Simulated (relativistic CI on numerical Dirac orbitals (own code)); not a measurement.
# Radial parameters of Rf¹⁰⁺

Calculated at this level of theory: Dirac-Coulomb-Breit CI, orbitals from a KLI potential per configuration, model QED (radiative potential, 1s self-energy scaled to tabulated hydrogen-like ionisation energies), unscaled Slater integrals (own radial code, finite nucleus).

Slater integrals F^k, G^k are unscaled and averaged over j, outside the closed core [Xe] 4f14 5d10; ζ comes from projecting the Hamiltonian with its Breit term on Σ l·s of the shell.

- 5f8 6s2 6p6: F^2(5f,5f) = 123860, F^4(5f,5f) = 82852, F^6(5f,5f) = 61646, ζ(5f) = 8138.1 cm⁻¹; <r>(5f) = 0.8212, <r^2>(5f) = 0.778 (bohr units).
- 5f9 6s2 6p5: F^2(5f,5f) = 122640, F^4(5f,5f) = 81952, F^6(5f,5f) = 60937, ζ(5f) = 7834.4, F^2(5f,6p) = 79166, G^2(5f,6p) = 41716, G^4(5f,6p) = 33118, ζ(6p) = 161150 cm⁻¹; <r>(5f) = 0.8289, <r^2>(5f) = 0.7933, <r>(6p) = 1.237, <r^2>(6p) = 1.705 (bohr units).
- 5f10 6s 6p5: F^2(5f,5f) = 121820, F^4(5f,5f) = 81350, F^6(5f,5f) = 60463, ζ(5f) = 7705.2, G^3(5f,6s) = 55550, F^2(5f,6p) = 78806, G^2(5f,6p) = 41858, G^4(5f,6p) = 33150, G^1(6s,6p) = 105250, ζ(6p) = 156880 cm⁻¹; <r>(5f) = 0.8341, <r^2>(5f) = 0.804, <r>(6s) = 1.065, <r^2>(6s) = 1.26, <r>(6p) = 1.243, <r^2>(6p) = 1.723 (bohr units).

Averages of the first 3 configurations, taken without configuration mixing, which lowers the lowest level and can move excited configurations by several eV; other configurations of the list can lie among them:

```
Configuration  Parity  States  Average energy above the lowest level (eV)
  5f8 6s2 6p6    even    3003                                        25.5
  5f9 6s2 6p5    even   12012                                        24.6
  5f10 6s 6p5     odd   12012                                        79.4
```

Time and hardware: the calculation behind this took 2.1 s of wall time on one thread (processor not recorded).
